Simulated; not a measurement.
Reactions of `C[BH][GeH2][CH3]`.

Isolated molecules relaxed with PBE0-D4/def2-TZVP; ΔE leaves out vibrations. CBS: MP2 limit from def2 TZ/QZ plus the TZ coupled-cluster correction, frozen cores. This one scheme is used for every species. def2 core potentials past Kr. For Ge, I, Se outer-core shells are correlated without core-valence functions, which leaves a few kJ/mol of doubt a bond. Scalar relativity is left out up to krypton. Each species was taken in one conformer, which may not be the lowest.

Order these by ΔE at CCSD(T)/CBS, lowest first. (An estimate is asked.)
A. `C[BH][GeH2][CH3]` + `CBBO` → `CBBOC` + `C[BH][GeH3]`
B. `C[BH][GeH2][CH3]` + HI → `[CH3][GeH2][I]` + `BC`
C. `C[BH][GeH2][CH3]` + `N[SiH](O)F` → `CBO[SiH](N)F` + `[CH3][GeH3]`
D. `C[BH][GeH2][CH3]` + `OC=[Se]` → `CBOC=[Se]` + `[CH3][GeH3]`
E. `C[BH][GeH2][CH3]` + `O=CO` → `[CH3][GeH2][C](=O)O` + `BC`
F. `C[BH][GeH2][CH3]` + `O=CO` → `[CH3][GeH2][O]C=O` + `BC`
G. `C[BH][GeH2][CH3]` + `O[SiH2]I` → `CB[SiH](O)I` + `[CH3][GeH3]`
H. `C[BH][GeH2][CH3]` + `[NH2][GeH3]` → `C[NH][GeH3]` + `[BH2][GeH2][CH3]`

C (-149.6 kJ/mol), D (-138.6 kJ/mol), B (-101.3 kJ/mol), F (-53.3 kJ/mol), G (-2.7 kJ/mol), E (+7.7 kJ/mol), A (+76.1 kJ/mol), H (+92.0 kJ/mol).

Largest T1 diagnostic: 0.017, for `CBOC=[Se]`.

Wall-clock times of runs on species here: PBE0-D4/def2-TZVP vibrational analysis (15 runs), 3.6 s to 3.5 min each. They ran on 2 to 4 threads of various AMD EPYC, Arm Neoverse and Intel Xeon processors (where recorded). Some shared hosts; development build.
